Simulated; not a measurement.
A nudged elastic band was laid between two geometries of H$_{3}$O$_{2}$Sn (6 atoms, charge 0, multiplicity 2).

Level of theory: UKS PBE0-D4/def2-SVP.

* movable images: 7
* climbing image: yes
* spring: 5.0 eV/Å²
* optimiser: quadratic models (default)
* start path: IDPP
* force threshold: 0.05 eV/Å
* iteration limit: 59
* end points: relaxed

Image 0:

```xyz
6
Properties=species:S:1:pos:R:3
O -1.299 -0.676 -0.230
Sn 0.404 0.296 -0.639
O 1.414 -0.020 1.044
H -1.861 -0.802 -1.004
H 0.151 2.033 -0.626
H 1.233 -0.895 1.409
```

Image 8:

```xyz
6
Properties=species:S:1:pos:R:3
O -1.327 -0.018 -1.019
Sn 0.569 0.364 -0.512
O 0.878 -0.296 1.351
H -1.567 -0.950 -0.959
H 0.581 2.092 -0.334
H 0.909 -1.257 1.428
```

(1) What changes between the two ends?

(2) What energy profile does the band end with?

(3) What is the geometry of the highest image?

(4) What are the harmonic wavenumbers there?

Results:

(1) No bond is made or broken. The dihedral H4–O1–Sn2–O3 goes from -168 to -57°.

(2) The forces met the threshold. The highest image is number 4 of 0 to 8, 0.009 eV above the ends, which have the same energy within 2 meV. A vibrational analysis at the climbing image gives one clearly imaginary mode, 130i cm⁻¹: a first-order saddle point.

```
image  path coordinate (Å)  energy (eV)  dihedral H4–O1–Sn2–O3 (°)
    0                 0.00        0.000                       -168
    1                 0.13        0.001                       -155
    2                 0.26        0.005                       -143
    3                 0.40        0.008                       -130
    4                 0.53        0.009                       -117
    5                 0.71        0.007                       -100
    6                 0.88        0.003                        -85
    7                 1.06        0.000                        -71
    8                 1.24        0.001                        -57
```

(3) 
```xyz
6
Properties=species:S:1:pos:R:3:forces:R:3
O -1.461 -0.259 -0.393 -0.01 0.00 0.00
Sn 0.433 0.352 -0.603 0.01 0.02 -0.01
O 1.336 -0.235 1.074 0.00 -0.01 0.01
H -1.731 -0.910 -1.050 0.00 0.00 0.00
H 0.439 2.088 -0.445 0.00 0.00 0.00
H 1.025 -1.099 1.370 0.01 0.00 0.00
```

(4) 130i, 138, 253, 488, 526, 595, 610, 783, 814, 1769, 3881, 3899 cm⁻¹.

Run time: 2.8 min on 1 thread of Arm Neoverse V2, with other jobs on the host, peak memory 0.17 GiB.
